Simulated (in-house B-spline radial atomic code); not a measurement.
**RPA and G0W0 on LDA VWN5: Fl IV (Fl3+)**

Configuration [Rn] 5f14 6d10 7s1, highest spin, mean-field start LDA VWN5. Computed with an all-electron radial atomic-structure program (B-spline basis): all electrons, scalar-relativistic (spin-free one-electron X2C), finite nucleus, each spin shell either full or empty, empty states to l = 9 with an (l + 1/2)⁻⁴ tail; G0W0 by contour deformation at full frequency.

The configuration is carried over from the isoelectronic series.

Without the two-electron picture change, the correlation of inner shells comes somewhat too large for so heavy an element.

RPA overbinds a lone outer s electron by self-correlation, and G0W0 tends to as well.

Command:
```bash
python run_gw.py task.json out
```
Settings (radii: box in bohr, nucleus in fm):
```
Z                        114
electrons                111
configuration            [Rn] 5f14 6d10 7s1
hamiltonian              x2c
method                   lda,vwn
lmax                     9
rms_radius               6.10357
spin_polarised           True
box_radius               14.14
intervals                67
```

Time taken, with all properties: 24 s on 1 thread of Arm Neoverse N1 (shared host).

Energies (hartree):

```json
{"term": "mean-field total", "value": "-49333.44362"}
{"term": "Hartree-Fock functional on these orbitals", "value": "-49344.47783"}
{"term": "direct second order", "value": "-12.515"}
{"term": "second-order exchange", "value": "2.9951"}
{"term": "SOSEX correction", "value": "2.8364"}
```

(1) What is the RPA correlation energy, and what remains with SOSEX?

Quasi-particle levels (eV):

| level | occupied | mean field | Σx - vxc | Σc | QP weight | G0W0 |
| --- | --- | --- | --- | --- | --- | --- |
| 7s up | yes | -41.35 | -3.80 | ? | ? | ? |
| 6d down | yes | -44.03 | -6.24 | -0.87 | 0.862 | -51.13 |
| 6d up | yes | -44.44 | -6.70 | -0.67 | 0.865 | -51.81 |
| 7s down | no | -40.66 | 7.59 | -2.88 | 0.938 | -35.95 |

G0W0 = mean field + (Σx - vxc) + Σc, with Σc (partial-wave tail included) taken at the quasi-particle energy. Only the outer levels were computed. Levels of low weight are left out.

(2) Where does G0W0 put 7s up?

Results:

(1) RPA gives -11.04 hartree (-2.71 eV per electron); RPA + SOSEX gives -8.2031, and the second-order doubles -9.5201 hartree (no singles). SOSEX takes back 26 % of the RPA value.

(2) At -46.09 eV, with Σc = -0.94 eV and a quasi-particle weight of 0.712.
